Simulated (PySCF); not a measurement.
Ionisation energy of Bk(81+) by level of theory

Bk(81+) [Ne] 3s2 3p4 (3P) → Bk(82+) [Ne] 3s2 3p3 (4S), as a difference of total energies. Calculation: PySCF 2.14, in an even-tempered Gaussian basis (16 s from 29 bohr⁻², ratio 2.5; 13 p from 37 bohr⁻², ratio 2.5; 4 d from 150 bohr⁻², ratio 2.7; 4 f from 220 bohr⁻², ratio 2.7); scalar relativity by spin-free X2C-1e. Correlated levels: outer shells: 1s2 frozen; virtual orbitals above 40 to 60 times the deepest correlated orbital energy dropped. The calculations carry no spin-orbit coupling.

```json
{"method": "UHF", "ionisation energy (eV)": "11750.7"}
{"method": "LDA", "ionisation energy (eV)": "11752.6"}
{"method": "PBE", "ionisation energy (eV)": "11755.3"}
{"method": "PBE0", "ionisation energy (eV)": "11754.7"}
{"method": "r2SCAN", "ionisation energy (eV)": "11754.7"}
{"method": "B97-3", "ionisation energy (eV)": "11754.4"}
{"method": "BP86", "ionisation energy (eV)": "11757.6"}
{"method": "MP2 (outer shells)", "ionisation energy (eV)": "11752.1"}
{"method": "SCS-MP2 (outer shells)", "ionisation energy (eV)": "11752.2"}
```

Spin-orbit coupling is strong in these open shells (close to jj coupling). The scalar numbers leave it out and a first-order estimate fails, so it can dominate the gap to the real levels.

The ground level that NIST lists for one species does not belong to the high-spin term computed here, so part of any gap is the choice of state.

Breit and QED terms and the two-electron picture change are absent.

For comparison: 11380 ± 160 eV (theoretical estimate listed by NIST; NIST Atomic Spectra Database, ionization energies).
